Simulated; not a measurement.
A set of 12 reactions (ligand exchange), with CCSD(T)/CBS values in kJ/mol:

```
                                                                    reaction      ΔE
                              `[F][InH][F]` + CH₃NH₂ → `C[NH][InH][F]` + H–F    37.3
                `C[O][GeH]([NH2])[Cl]` + CH₃SH → `C[O][GeH]([Cl])[S]C` + NH₃   -42.3
                             `C[Si](F)(F)C#N` + H–F → `N#C[Si](F)(F)F` + CH₄  -131.8
`[CH3][Al-]1([OH])[O]C=CC=[O+]1` + H₂S → `[CH3][Al]([OH])[SH]` + `O=C/C=C\O`   136.2
                  `[NH2][Al]([OH])[Br]` + NH₃ → `[NH2][Al]([NH2])[Br]` + H₂O    41.5
                                        `CCB[SeH]` + CH₃NH₂ → `CCBNC` + H₂Se   -59.7
                    `C[CH](C)[GeH3]` + `OC(O)=S` → `OC(=S)[O][GeH3]` + `CCC`   -50.5
           `C[SiH2][CH2][AlH][SH]` + `OCO` → `C[SiH2]OCO` + `[CH3][AlH][SH]`   -77.6
                   `C[CH2][Al]([SH])[O]C` + H–F → `C[O][Al]([F])[SH]` + `CC`  -189.2
                          `OC[SiH2]O[SiH3]` + H₂S → `[SiH3]O[SiH2]S` + CH₃OH   -77.3
                          `[SH][SnH2][Cl]` + `FCS` → `FC[S][SnH2][Cl]` + H₂S    -1.0
          `CN[SiH2][AlH2]` + `[OH][AlH2]` → `[AlH2][O][SiH2][AlH2]` + CH₃NH₂   -62.9
```

Program: an electronic-structure code. Geometries: PBE0-D4/def2-TZVP. ΔE: electronic, gas phase. CCSD(T)/CBS adds triple-zeta CCSD(T) − MP2 to the extrapolated MP2 energy (def2 sets, frozen cores). This one scheme is used for every species. DFT in def2-TZVPP. Elements past krypton have def2 core potentials. For Br, Ge, In, Se, Sn outer-core shells are correlated without core-valence functions, which leaves a few kJ/mol of doubt a bond. Scalar relativity is left out up to krypton. Each species was taken in one conformer, which may not be the lowest.

(1) Give the mean, mean absolute and largest difference (level minus CCSD(T)/CBS, kJ/mol) for: PBE-D4, PBE0-D4, ωB97X-V, B2PLYP, PBE0, HF/def2-TZVPP, MP2/def2-TZVPP, SCS-MP2/def2-TZVPP, CCSD/def2-TZVPP, HF/def2-QZVPP, MP2/def2-QZVPP, SCS-MP2/def2-QZVPP, HF/CBS(def2), MP2/CBS(def2). (Estimate.)

The largest T1 diagnostic in the set is 0.018, for `O=C/C=C\O` (customary mark 0.02).

CCSD(T)/CBS is a level of theory with its own doubt, and the functionals carry their triple-zeta basis error, so these figures describe this set and don't rank the functionals.

## Answers

(1) The program gave:
```tsv
level	mean	mean absolute	largest
PBE-D4	1.9	7.0	-20.4
PBE0-D4	1.7	4.6	-8.3
ωB97X-V	0.7	3.9	14.8
B2PLYP	-2.0	6.4	-12.5
PBE0	1.0	4.1	-14.0
HF/def2-TZVPP	-3.3	18.1	-30.4
MP2/def2-TZVPP	-1.2	1.9	-5.4
SCS-MP2/def2-TZVPP	-1.7	4.0	-8.3
CCSD/def2-TZVPP	-0.1	4.3	7.7
HF/def2-QZVPP	-3.6	19.4	-32.6
MP2/def2-QZVPP	-1.3	2.0	-5.0
SCS-MP2/def2-QZVPP	-1.9	3.7	-8.4
HF/CBS(def2)	-3.7	19.5	-32.9
MP2/CBS(def2)	-1.3	2.4	-5.9
```

Wall-clock times of runs on species here (2 to 15 atoms): PBE0-D4/def2-TZVPP single point (41 runs), 0.15 to 13 s each on 2 to 4 threads, plus one NVIDIA H100 GPU for 3 of the runs; wB97X-V/def2-TZVPP single point (41 runs), 0.4 to 26 s each on 2 to 4 threads, plus one NVIDIA H100 GPU for 3 of the runs; PBE0-D4/def2-TZVP relaxation (41 runs), 0.6 s to 2.1 min each on 2 to 4 threads, plus one NVIDIA H100 GPU for 5 of the runs; PBE0-D4/def2-TZVP vibrational analysis (28 runs), 0.8 s to 12 min each on 2 to 4 threads, plus one NVIDIA H100 GPU for one of the runs. They ran on various AMD EPYC, Arm Neoverse and Intel Xeon processors (where recorded). Some hosts and some GPUs were shared, so the times are rough. The program was a development build.
